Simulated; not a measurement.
Polarisability of the lanthanum ion La3+, [Xe], at imaginary frequency. All-electron calculation, scalar-relativistic Kohn-Sham, PBE, spin-polarised, spherical densities, finite nucleus; Fermi nuclear charge, rms radius 4.855 fm. Program: a radial shooting solver on a logarithmic mesh with Libxc functionals. Response by self-consistent Sternheimer equations with the Hartree and adiabatic LDA kernel, the relativistic mass of each level held fixed and spin-orbit coupling left out.

w (hartree),alpha1(iw) (bohr^3),alpha2(iw) (bohr^5)
0.00266,7.696,28.62
0.0143,7.695,28.62
0.0360,7.686,28.59
0.0697,7.660,28.50
0.118,7.594,28.29
0.186,7.449,27.81
0.280,7.158,26.88
0.413,6.624,25.20
0.605,5.740,22.43
0.892,4.486,18.39
1.35,3.053,13.26
2.12,1.781,7.908
3.59,0.8832,3.653
6.94,0.3376,1.206
17.5,0.07584,0.2243

Static values: alpha1 = 7.696 bohr^3 (1.140 angstrom^3; uncoupled 13.10), alpha2 = 28.62 bohr^5, alpha3 = 190.9 bohr^7. C6 = 49.10, C8 = 966.5, triple-dipole C9 = 272.5 atomic units. One-pole (London) frequency 4 C6 / (3 alpha1^2) = 1.105 hartree, against 1.644 for minus the highest occupied eigenvalue.

Run time: the calculation behind this took 1 s (wall time) on one thread (processor not recorded).
